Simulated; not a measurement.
Isolated molecules relaxed with PBE0-D4/def2-TZVP; ΔE leaves out vibrations. CCSD(T)/CBS adds triple-zeta CCSD(T) − MP2 to the extrapolated MP2 energy (def2 sets, frozen cores). This one scheme is used for every species. Functionals use def2-TZVPP. HSE06 is defined as in plane-wave codes. One conformer a species, not always the lowest.

`CB(P)C[SiH3]` + H–F → `CB(F)C[SiH3]` + PH₃  (cleavage of the B–P bond)

Task: Is it downhill or uphill in electronic energy at CCSD(T)/CBS, and by how much? (An estimate is asked.)

Result: the program gave: Downhill: ΔE = -121.1 kJ/mol.

Task: What do these levels give: LDA (SPW92), r2SCANh-D4, r2SCAN0-D4, HSE06-D4, BLYP, r2SCAN, r2SCAN0, HSE06, CAM-B3LYP, RPA@PBE/def2-TZVPP, CCSD/def2-TZVPP, HF/def2-QZVPP? (Estimate.)

Result: The calculation gave: LDA (SPW92) -122.9, r2SCANh-D4 -129.5, r2SCAN0-D4 -129.1, HSE06-D4 -119.3, BLYP -147.0, r2SCAN -132.4, r2SCAN0 -132.2, HSE06 -127.0, CAM-B3LYP -149.7, RPA@PBE/def2-TZVPP -132.3, CCSD/def2-TZVPP -133.5, HF/def2-QZVPP -161.0 kJ/mol.

Largest T1 diagnostic among the species: 0.013.

In def2-TZVPP, CCSD(T) changes the Hartree–Fock value by +33.0 kJ/mol (the triples alone add +5.3 kJ/mol) and MP2 changes it by +40.2 kJ/mol. Leaving LDA and LC-ωPBE aside and taking each functional with its dispersion term where it has one, the values, not all of them listed here, spread over 30.8 kJ/mol, from CAM-B3LYP-D4 to revPBE-D4. LDA lies +3.3 kJ/mol from PBE without D4. At CCSD(T), def2-SVP lies −30.2 kJ/mol from the extrapolated value and def2-TZVPP −7.1 kJ/mol.

Wall times of runs on species here (2 to 15 atoms): revPBE-D4/def2-TZVPP single point (4 runs), 0.15 to 3.5 s each on 2 to 4 threads; CAM-B3LYP-D4/def2-TZVPP single point (4 runs), 0.2 to 6 s each on 2 to 4 threads; CCSD(T)/def2-QZVPP single point (2 runs), 0.75 to 10 s each on 2 threads; PBE0-D4/def2-TZVP vibrational analysis (4 runs), 1.2 s to 4.5 min each on 2 to 4 threads. They ran on Arm Neoverse V2 or Intel Xeon 6975P-C (where recorded). Some hosts were shared, and the program was a development build.
